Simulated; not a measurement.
H4Cl4Ga2N2, singlet, geometry from GFN2-xTB (such geometries of metal compounds can be far from the true shape). Base run: SVWN5/STO-3G run with an electronic-structure code.

The program was given this input:
Input:
```yaml
crystal:
  periodic: [false, false, false]
  atoms:
    - {symbol: Ga, position_ang: [1.43920067, -0.03095582, -0.00387373]}
    - {symbol: Ga, position_ang: [-1.43919469, 0.03098171, 0.00553196]}
    - {symbol: N, position_ang: [0.03113864, 1.44933802, -0.01478942]}
    - {symbol: H, position_ang: [0.04139656, 2.05141753, -0.84034859]}
    - {symbol: H, position_ang: [0.04708834, 2.06695667, 0.79916287]}
    - {symbol: Cl, position_ang: [2.38756863, -0.02236163, 1.84162503]}
    - {symbol: Cl, position_ang: [2.35814627, -0.07985367, -1.86329403]}
    - {symbol: N, position_ang: [-0.03108137, -1.44908992, 0.03068180]}
    - {symbol: H, position_ang: [-0.04721975, -2.07664370, -0.77558659]}
    - {symbol: H, position_ang: [-0.04109637, -2.04099934, 0.86360946]}
    - {symbol: Cl, position_ang: [-2.37423959, 0.08010331, 1.85718512]}
    - {symbol: Cl, position_ang: [-2.37151971, 0.02191963, -1.84783897]}
basis:
  gaussian:
    orbitals: STO-3G
hamiltonian:
  xc: {name: SVWN5}
```

Variants of this job, named by their change:

| change | ΔE vs base (mEh) |
|---|---|
| base | 0.000 |
| forces = on | 0.000 |
| lower_state_search = full | 0.000 |
| point_charge = charge:1.0 position_ang:-1.6152, 5.7112, -0.9586 | 11.373 |
| final_grid = 4, 8, 17 | -0.170 |
| final_grid = 6, 12, 29 | -0.022 |
| fitting.mean_field = cc-pVTZ-JKFIT | -5.268 |
| point_charge = charge:-1.0 position_ang:-1.317, 4.1707, 4.1303 | -7.126 |
| nuclear_model = gaussian | 11.069 |
| fitting.mean_field = def2-universal-JKFIT | -7.594 |
| lower_state_search = light | 0.000 |
